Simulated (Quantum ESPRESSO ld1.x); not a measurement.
Values are calculated unless marked as measured or tabulated.
All-electron atom: Cf2+ in [Rn] 5f10.

Code: ld1.x of Quantum ESPRESSO 7.5. Model: Dirac Kohn-Sham, LDA (Slater exchange, VWN5 correlation), spin-unpolarised, spherical densities, point nucleus; open shells fill j = l - 1/2 first.

Energy parts (eV):
| part | energy |
|---|---|
| total | -900489 |
| kinetic | 1149880 |
| electron-nucleus | -2367611 |
| Hartree | 331479 |
| exchange-correlation | -14237 |

Orbitals (lengths in bohr, moments of r in powers of bohr):
| orbital | occ. | eigenvalue (eV) | <r^2> | <r^4> | small-component weight |
|---|---|---|---|---|---|
| 1s1/2 | 2 | -135369 | 0.0002173 | 1.383e-07 | 1.48e-01 |
| 2s1/2 | 2 | -25918.1 | 0.003168 | 0.00001815 | 3.54e-02 |
| 2p1/2 | 2 | -25035.9 | 0.002152 | 0.00001019 | 3.55e-02 |
| 2p3/2 | 4 | -19768.0 | 0.003311 | 0.00002159 | 2.92e-02 |
| 3s1/2 | 2 | -6680.75 | 0.02057 | 0.0006453 | 1.23e-02 |
| 3p1/2 | 2 | -6281.08 | 0.01836 | 0.0005412 | 1.22e-02 |
| 3p3/2 | 4 | -5047.13 | 0.02442 | 0.0009335 | 1.03e-02 |
| 3d3/2 | 4 | -4432.76 | 0.01816 | 0.0005805 | 1.02e-02 |
| 3d5/2 | 6 | -4192.26 | 0.01975 | 0.0006754 | 9.79e-03 |
| 4s1/2 | 2 | -1771.78 | 0.09419 | 0.01270 | 4.56e-03 |
| 4p1/2 | 2 | -1588.85 | 0.09322 | 0.01273 | 4.46e-03 |
| 4p3/2 | 4 | -1256.73 | 0.1194 | 0.02072 | 3.73e-03 |
| 4d3/2 | 4 | -971.445 | 0.1168 | 0.02091 | 3.52e-03 |
| 4d5/2 | 6 | -911.932 | 0.1248 | 0.02380 | 3.35e-03 |
| 4f5/2 | 6 | -535.683 | 0.1143 | 0.02278 | 3.01e-03 |
| 4f7/2 | 8 | -519.369 | 0.1180 | 0.02422 | 2.94e-03 |
| 5s1/2 | 2 | -414.434 | 0.3884 | 0.2110 | 1.57e-03 |
| 5p1/2 | 2 | -340.046 | 0.4160 | 0.2463 | 1.46e-03 |
| 5p3/2 | 4 | -255.128 | 0.5344 | 0.4074 | 1.19e-03 |
| 5d3/2 | 4 | -147.353 | 0.6536 | 0.6435 | 9.76e-04 |
| 5d5/2 | 6 | -134.777 | 0.7033 | 0.7473 | 9.15e-04 |
| 5f5/2 | 6 | -19.1326 | 1.688 | 6.411 | 4.60e-04 |
| 5f7/2 | 4 | -17.5093 | 1.829 | 7.732 | 4.34e-04 |
| 6s1/2 | 2 | -70.5352 | 1.903 | 5.236 | 3.74e-04 |
| 6p1/2 | 2 | -48.7374 | 2.390 | 8.566 | 2.97e-04 |
| 6p3/2 | 4 | -35.6665 | 3.356 | 17.04 | 2.09e-04 |

The highest occupied level is 5f7/2 at -17.509 eV. For comparison, the ionisation energy in NIST's Atomic Spectra Database is 22.4 eV (semi-empirical). In exact Kohn-Sham theory the highest level is minus the ionisation energy, but local and semilocal functionals leave it too shallow, through self-interaction and a potential that decays too fast; potentials with the right tail come closer.

Beside tabulated values, note that spin-unpolarised runs miss the spin-polarisation part of the exchange energy of open shells.

Cost: the calculation behind this took 0.83 s (wall time) on one thread (processor not recorded).
